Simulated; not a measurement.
A set of 12 reactions (ligand exchange), with CCSD(T)/CBS values in kJ/mol:

| reaction | ΔE |
| --- | --- |
| `[CH3][Ga]([F])[F]` + CH₃SH → `C[S][Ga]([CH3])[F]` + H–F | -1.2 |
| `BC([SiH3])=S` + `C[SeH]` → `B[Se]C` + `[SiH3]C=S` | -57.2 |
| `[F][Sb]([F])[SiH3]` + `B[SiH](O)[SiH3]` → `B[SiH]([SiH3])O[SiH3]` + `[F][SbH][F]` | -82.7 |
| `BO[SiH](O)F` + `N[SiH]([SiH3])S` → `BN[SiH]([SiH3])S` + `O[SiH](O)F` | -14.8 |
| `OBCCl` + `N#CO` → `N#COBO` + `CCl` | -109.0 |
| `CN[SiH](N)O` + H₂S → `N[SiH](O)S` + CH₃NH₂ | 5.6 |
| `C[O][AlH][Cl]` + CH₃NH₂ → `C[NH][AlH][Cl]` + CH₃OH | 41.3 |
| `N[SiH2][SiH](N)O` + `[SiH3]S` → `N[SiH](O)S[SiH3]` + `N[SiH3]` | -93.7 |
| `[BH2][GeH]([CH3])[OH]` + HCl → `[CH3][GeH]([OH])[Cl]` + BH₃ | -99.9 |
| `O[SiH2][SnH2][SiH3]` + `[SH][GeH3]` → `O[SiH2][S][GeH3]` + `[SiH3][SnH3]` | -52.1 |
| `[F][Ge][O][SiH3]` + `FCS` → `FCS[SiH3]` + `[OH][Ge][F]` | 43.8 |
| `FC1([SiH3])O[SiH2]1` + `CC[SeH]` → `CC[Se][SiH3]` + `FC1O[SiH2]1` | -71.5 |

Program: an electronic-structure code. Geometries: PBE0-D4/def2-TZVP. ΔE: electronic, gas phase. CCSD(T)/CBS is the MP2 limit (def2-TZVPP, def2-QZVPP) plus CCSD(T) − MP2 in def2-TZVPP, frozen cores. This one scheme is used for every species. Functionals use def2-TZVPP. B3LYP here is the variant with VWN-RPA as its local correlation; programs differ in this. Elements past krypton have def2 core potentials. For Ga, Ge, Sb, Se, Sn outer-core shells are correlated without core-valence functions, which leaves a few kJ/mol of doubt a bond. Scalar relativity is left out up to krypton. Each species was taken in one conformer, which may not be the lowest. Close contacts that the SMILES don't draw, and that count in the energies: S···B 2.10 Å in `BC([SiH3])=S`.

Problem. Give the mean, mean absolute and largest difference (level minus CCSD(T)/CBS, kJ/mol) for: PBE-D4, r2SCAN-D4, PBE0-D4, B3LYP-D4, ωB97X-V, ωB97M-V, B2PLYP, PBE, B3LYP, MP2/def2-TZVPP, SCS-MP2/def2-TZVPP, MP2/def2-QZVPP, MP2/CBS(def2), CCSD/CBS(def2). (Best estimate.)

Solution. The calculation gave: 
| level | mean | mean absolute | largest |
| --- | --- | --- | --- |
| PBE-D4 | 4.2 | 9.5 | 24.4 |
| r2SCAN-D4 | 1.5 | 4.1 | 14.9 |
| PBE0-D4 | 1.5 | 5.5 | 13.9 |
| B3LYP-D4 | 2.0 | 3.3 | 8.2 |
| ωB97X-V | 1.5 | 3.4 | 14.8 |
| ωB97M-V | 0.6 | 3.5 | 10.4 |
| B2PLYP | 1.4 | 4.0 | 15.5 |
| PBE | 5.3 | 10.2 | 26.5 |
| B3LYP | 3.8 | 5.7 | 19.7 |
| MP2/def2-TZVPP | -2.8 | 4.3 | -9.2 |
| SCS-MP2/def2-TZVPP | -1.7 | 5.7 | -14.4 |
| MP2/def2-QZVPP | -2.9 | 3.7 | -10.3 |
| MP2/CBS(def2) | -3.2 | 3.9 | -11.0 |
| CCSD/CBS(def2) | 0.1 | 2.1 | -3.8 |

The largest T1 diagnostic in the set is 0.020, for `BC([SiH3])=S` (customary mark 0.02).

CCSD(T)/CBS is a level of theory with its own doubt, and the functionals carry their triple-zeta basis error, so these figures describe this set and don't rank the functionals.

Wall-clock times of runs on species here (2 to 14 atoms): PBE-D4/def2-TZVPP single point (47 runs), 0.2 to 5.5 s each on 2 to 4 threads; B3LYP-D4/def2-TZVPP single point (47 runs), 0.25 to 9.5 s each on 2 to 4 threads; B97M-V/def2-TZVPP single point (40 runs), 0.45 to 22 s each on 2 to 4 threads; CCSD(T)/def2-QZVPP single point (12 runs), 0.75 to 87 s each on 2 to 4 threads, plus one NVIDIA H100 GPU for 4 of the runs; PBE0-D4/def2-TZVP relaxation (47 runs), 0.6 s to 1.9 min each on 2 to 4 threads; PBE0-D4/def2-TZVP vibrational analysis (40 runs), 1.2 s to 4.2 min each on 2 to 4 threads. They ran on various AMD EPYC, Arm Neoverse and Intel Xeon processors (where recorded). Some hosts and some GPUs were shared, so the times are rough. The program was a development build.
